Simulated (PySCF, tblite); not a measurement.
Isomers of C8H9F. Method: GFN2-xTB as coded in tblite; computed harmonic values from a numerical Hessian at the method's own geometry, unscaled. This tight-binding method is rough: wavenumbers can miss measured ones by several per cent, in bad cases by 10 to 20. One conformer each.

Electronic energies: PBE0/pcSseg-1 single points on the GFN2-xTB geometries (PySCF, gas phase).

```tsv
SMILES	electronic energy, lowest = 0 (kcal/mol)
C#CC/C(=C/F)CC=C	24.8
CC1=C[C@@H]2C=C(CF)[C@H]12	18.1
C#C[C@@H]1C(F)=C[C@@H]1CC	25.6
C=C(F)C(=C)C#CCC	11.4
C#C[C@@H]1C=CCC[C@H]1F	0.0
C#C[C@@H]1C(CF)=C[C@@H]1C	26.6
C#C[C@@H]1CC(F)=C[C@@H]1C	3.0
FC/C=C\C#CC1CC1	20.6
```

Q: How do GFN2-xTB zero-point energies change the relative energies?

A: 
```
                    SMILES  ZPE (kcal/mol)  of it from modes above 1550 cm⁻¹  electronic (kcal/mol)  with ZPE, lowest = 0 (kcal/mol)  lowest mode (cm⁻¹)  rings
    C#C[C@@H]1C=CCC[C@H]1F            90.2                              44.7                    0.0                              0.0                  58      1
 C#C[C@@H]1CC(F)=C[C@@H]1C            89.9                              45.0                    3.0                              2.7                  55      1
          C=C(F)C(=C)C#CCC            88.0                              47.6                   11.4                              9.2                  19      0
CC1=C[C@@H]2C=C(CF)[C@H]12            89.7                              43.8                   18.1                             17.6                  42      2
           FC/C=C\C#CC1CC1            88.9                              44.9                   20.6                             19.3                  23      1
          C#CC/C(=C/F)CC=C            87.8                              47.7                   24.8                             22.4                  30      0
 C#C[C@@H]1C(F)=C[C@@H]1CC            89.3                              45.1                   25.6                             24.8                  78      1
 C#C[C@@H]1C(CF)=C[C@@H]1C            88.8                              44.9                   26.6                             25.2                  38      1
```

The zero-point energies span 2.4 kcal/mol, from `C#CC/C(=C/F)CC=C` to `C#C[C@@H]1C=CCC[C@H]1F`. The order is unchanged.

Q: And how do the electronic energies of GFN2-xTB itself compare?

A: `C#C[C@@H]1C=CCC[C@H]1F` 0.0; `C#C[C@@H]1CC(F)=C[C@@H]1C` 0.1; `C=C(F)C(=C)C#CCC` 18.7; `CC1=C[C@@H]2C=C(CF)[C@H]12` 13.5; `FC/C=C\C#CC1CC1` 19.1; `C#CC/C(=C/F)CC=C` 29.6; `C#C[C@@H]1C(F)=C[C@@H]1CC` 23.0; `C#C[C@@H]1C(CF)=C[C@@H]1C` 23.6 kcal/mol, lowest = 0. Against the energies above, taken from the same isomer `C#C[C@@H]1C=CCC[C@H]1F`, the largest difference is 7.3 kcal/mol.

Q: What do entropy and thermal enthalpy add at 298.15 K and 1 bar (rigid rotor, harmonic oscillator, one conformer each)?

A: 
```csv
SMILES,point group,symmetry number,S (cal/(mol K)),H − H(0) (kcal/mol),ZPE + H − H(0) − TS (kcal/mol)
C#C[C@@H]1C=CCC[C@H]1F,C1,1,90.6,5.99,69.2
C#C[C@@H]1CC(F)=C[C@@H]1C,C1,1,92.5,6.27,68.6
CC1=C[C@@H]2C=C(CF)[C@H]12,C1,1,93.0,6.09,68.1
C#CC/C(=C/F)CC=C,C1,1,102.4,7.12,64.4
C#C[C@@H]1C(F)=C[C@@H]1CC,C1,1,95.2,6.58,67.5
C#C[C@@H]1C(CF)=C[C@@H]1C,C1,1,97.4,6.72,66.4
```

Not tabulated: `C=C(F)C(=C)C#CCC` (lowest mode only 19 cm⁻¹); `FC/C=C\C#CC1CC1` (lowest mode only 23 cm⁻¹).

Wall time of the runs with 18 atoms in the input: PBE0/pcSseg-1 NMR shielding in PySCF (8 runs), 32 to 71 s each. They ran on one thread of various Arm Neoverse processors. The hosts were shared, so the times are rough.
